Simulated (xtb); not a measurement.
xtb input (GFN1-xTB):

```bash
xtb mol.xyz --gfn 1 --sp --chrg 1 --uhf 1
```
mol.xyz:
```
3

Ge     0.00474138    -0.00523011     0.31730898
F      0.69536119     1.27057939    -0.55383190
F     -0.71221944    -1.25198345    -0.57437779
```

Output:

```
           -------------------------------------------------
          |                Calculation Setup                |
           -------------------------------------------------

           -------------------------------------------------
          |                 G F N 1 - x T B                 |
           -------------------------------------------------

        Reference                      10.1021/acs.jctc.7b00118
      * Hamiltonian:
        H0-scaling (s, p, d)           1.850000    2.250000    2.000000
        zeta-weighting                 0.000000
      * Dispersion:
        s8                             2.400000
        a1                             0.630000
        a2                             5.000000
        s9                             0.000000
      * Repulsion:
        kExp                           1.500000
        rExp                           1.000000
      * Coulomb:
        alpha                          2.000000
        third order                    atomic
        anisotropic                    false
      * Halogen bond correction:
        rad-scale                      1.300000
        damping                        0.440000

          ...................................................
          :                      SETUP                      :
          :.................................................:
          :  # basis functions                  18          :
          :  # atomic orbitals                  17          :
          :  # shells                            7          :
          :  # electrons                        17          :
          :  # halogen bonds                     0          :
          :  max. iterations                   250          :
          :  Hamiltonian                  GFN1-xTB          :
          :  restarted?                      false          :
          :  GBSA solvation                  false          :
          :  PC potential                    false          :
          :  electronic temp.          300.0000000     K    :
          :  accuracy                    1.0000000          :
          :  -> integral cutoff          0.2500000E+02      :
          :  -> integral neglect         0.1000000E-07      :
          :  -> SCF convergence          0.1000000E-05 Eh   :
          :  -> wf. convergence          0.2000000E-04 e    :
          :  Broyden damping             0.4000000          :
          :  net charge                          1          :
          :  unpaired electrons                  1          :
          ...................................................

 iter      E             dE          RMSdq      gap      omega  full diag
   1    -10.9721357 -0.109721E+02  0.851E+00    2.43       0.0  T
   2    -10.5859772  0.386158E+00  0.917E+00    4.96       1.0  T
   3    -11.3826910 -0.796714E+00  0.238E+00    4.40       1.0  T
   4    -11.3878328 -0.514182E-02  0.462E-01    3.91       1.0  T
   5    -11.3865618  0.127108E-02  0.529E-01    3.98       1.0  T
   6    -11.3870554 -0.493621E-03  0.367E-01    3.84       1.0  T
   7    -11.3882386 -0.118323E-02  0.188E-02    3.92       3.1  T
   8    -11.3882376  0.102591E-05  0.138E-02    3.92       4.2  T
   9    -11.3882389 -0.134611E-05  0.318E-03    3.92      18.1  T
  10    -11.3882390 -0.862939E-07  0.640E-05    3.92     902.3  T
  11    -11.3882390 -0.285887E-10  0.300E-05    3.92    1927.3  T

   *** convergence criteria satisfied after 11 iterations ***

         #    Occupation            Energy/Eh            Energy/eV
      -------------------------------------------------------------
         1        2.0000           -1.1431822             -31.1076
       ...           ...                  ...                  ...
         3        2.0000           -0.9459021             -25.7393
         4        2.0000           -0.8543609             -23.2483
         5        2.0000           -0.8512873             -23.1647
         6        2.0000           -0.8481688             -23.0798
         7        2.0000           -0.8422772             -22.9195
         8        2.0000           -0.8336043             -22.6835
         9        1.0000           -0.7583965             -20.6370 (HOMO)
        10                         -0.6143570             -16.7175 (LUMO)
        11                         -0.5627611             -15.3135
        12                         -0.5435261             -14.7901
        13                         -0.5278980             -14.3648
        14                         -0.5171049             -14.0711
       ...                                ...                  ...
        17                         -0.2891220              -7.8674
      -------------------------------------------------------------
                  HL-Gap            0.1440395 Eh            3.9195 eV
             Fermi-level           -0.7411886 Eh          -20.1688 eV

 SCC (total)                   0 d,  0 h,  0 min,  0.003 sec
 SCC setup                      ...        0 min,  0.000 sec (  3.594%)
 Dispersion                     ...        0 min,  0.000 sec (  1.582%)
 classical contributions        ...        0 min,  0.000 sec (  0.706%)
 integral evaluation            ...        0 min,  0.001 sec ( 19.688%)
 iterations                     ...        0 min,  0.001 sec ( 43.477%)
 molecular gradient             ...        0 min,  0.001 sec ( 25.918%)
 printout                       ...        0 min,  0.000 sec (  4.713%)

         :::::::::::::::::::::::::::::::::::::::::::::::::::::
         ::                     SUMMARY                     ::
         :::::::::::::::::::::::::::::::::::::::::::::::::::::
         :: total energy             -11.378422095734 Eh    ::
         :: gradient norm              0.026812491108 Eh/a0 ::
         :: HOMO-LUMO gap              3.919513774263 eV    ::
         ::.................................................::
         :: SCC energy               -11.388239029116 Eh    ::
         :: -> electrostatic           0.151999302124 Eh    ::
         :: repulsion energy           0.010187584451 Eh    ::
         :: dispersion energy         -0.000370651069 Eh    ::
         :: halogen bond corr.         0.000000000000 Eh    ::
         :: add. restraining           0.000000000000 Eh    ::
         :: total charge               1.000000000000 e     ::
         :::::::::::::::::::::::::::::::::::::::::::::::::::::

           -------------------------------------------------
          |                Property Printout                |
           -------------------------------------------------

    * Orbital Energies and Occupations

         #    Occupation            Energy/Eh            Energy/eV
      -------------------------------------------------------------
         1        2.0000           -1.1431822             -31.1076
         2        2.0000           -1.1346865             -30.8764
         3        2.0000           -0.9459021             -25.7393
         4        2.0000           -0.8543609             -23.2483
         5        2.0000           -0.8512873             -23.1647
         6        2.0000           -0.8481688             -23.0798
         7        2.0000           -0.8422772             -22.9195
         8        2.0000           -0.8336043             -22.6835
         9        1.0000           -0.7583965             -20.6370 (HOMO)
        10                         -0.6143570             -16.7175 (LUMO)
        11                         -0.5627611             -15.3135
        12                         -0.5435261             -14.7901
        13                         -0.5278980             -14.3648
        14                         -0.5171049             -14.0711
        15                         -0.4949847             -13.4692
Note: The following floating-point exceptions are signalling: IEEE_DENORMAL
normal termination of xtb
        16                         -0.4320282             -11.7561
        17                         -0.2891220              -7.8674
      -------------------------------------------------------------
                  HL-Gap            0.1440395 Eh            3.9195 eV
             Fermi-level           -0.7411886 Eh          -20.1688 eV

  Mulliken/CM5 charges         n(s)   n(p)   n(d)
     1Ge    1.08046  1.09926   1.595  0.882  0.442
     2F    -0.04023 -0.04963   1.834  5.206  0.000
     3F    -0.04023 -0.04963   1.834  5.206  0.000

Wiberg/Mayer (AO) data.
largest (>0.10) Wiberg bond orders for each atom

 ---------------------------------------------------------------------------
     #   Z sym  total        # sym  WBO       # sym  WBO       # sym  WBO
 ---------------------------------------------------------------------------
     1  32 Ge   2.588 --     2 F    1.294     3 F    1.294
     2   9 F    1.467 --     1 Ge   1.294     3 F    0.173
     3   9 F    1.467 --     1 Ge   1.294     2 F    0.173
 ---------------------------------------------------------------------------

Topologies differ in total number of bonds
Writing topology from bond orders to xtbtopo.mol

 dipole moment from electron density (au)
     X       Y       Z
   0.0139  -0.0153   0.9280  total (Debye):    2.359

           -------------------------------------------------
          | TOTAL ENERGY              -11.378422095734 Eh   |
          | GRADIENT NORM               0.026812491108 Eh/α |
          | HOMO-LUMO GAP               3.919513774263 eV   |
           -------------------------------------------------

------------------------------------------------------------------------
------------------------------------------------------------------------
 total:
 SCF:
```
